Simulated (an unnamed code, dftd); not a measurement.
Species: Si2H3, charge 0, doublet. Si2H3 (SMILES [SiH]=[SiH2], doublet).
B3LYP-D3(BJ)/def2-TZVP minimum from the unnamed code:
```xyz
5

Si    -1.2264     0.1449    -0.1145
Si     1.0462    -0.0389     0.0964
H     -1.3325    -1.3477     0.1685
H      1.8899    -1.2636     0.0402
H      1.9663     1.1277     0.0447
```
Charge 0, spin multiplicity 2.

Wanted: enthalpy of formation at 298 K (by atomisation, with harmonic B3LYP-D3(BJ) thermal terms and the atoms' measured values of the G2/97 table; no spin-orbit terms), in kJ/mol. Radicals and triplets start from unrestricted determinants; spin-orbit coupling is neglected. Cores are frozen in correlated methods. Rows without X2C or -DK are non-relativistic. CBS(X,Y): correlation extrapolated as X^-3, Hartree-Fock from the larger set. A bracket is a step between two methods taken in the basis named. The functionals are non-relativistic, so their misses hold any scalar relativity. '+ core + X2C': CCSD(T) terms for core correlation (cc-pwCVTZ, 1s frozen past Ne) and scalar relativity (cc-pVTZ-DK). Where a partner has so few electrons that a lower coupled-cluster level is exact, that level stands in. The UHF reference of H3Si2 ([SiH]=[SiH2], doublet) is spin-contaminated (<S^2> up to 0.19 over the pure value in the sets run).

```csv
level,program,enthalpy of formation at 298 K (kJ/mol),difference against the last row
B3LYP-D3(BJ)/def2-TZVPD,unnamed code + dftd3,376.9,-13.1
r2SCANh-D4/def2-TZVPD,unnamed code + dftd4,384.3,-5.7
CCSD(T)/cc-pV(Q+d)Z,unnamed code,404.6,14.6
"CCSD(T)/CBS(cc-pV(T+d)Z,cc-pV(Q+d)Z) + core + X2C",unnamed code,392.5,2.5
CCSDT(Q)/cc-pV(D+d)Z,unnamed code,496.8,106.8
CCSDT(Q)/cc-pV(T+d)Z,unnamed code,426.5,36.5
"CCSD(T)/CBS(cc-pV(T+d)Z,cc-pV(Q+d)Z) + [CCSDT(Q) - CCSD(T)]/cc-pV(D+d)Z + core + X2C",unnamed code,389.4,-0.6
"CCSD(T)/CBS(cc-pV(T+d)Z,cc-pV(Q+d)Z) + [CCSDT(Q) - CCSD(T)]/cc-pV(T+d)Z + core + X2C",unnamed code,390.0,0.0
```
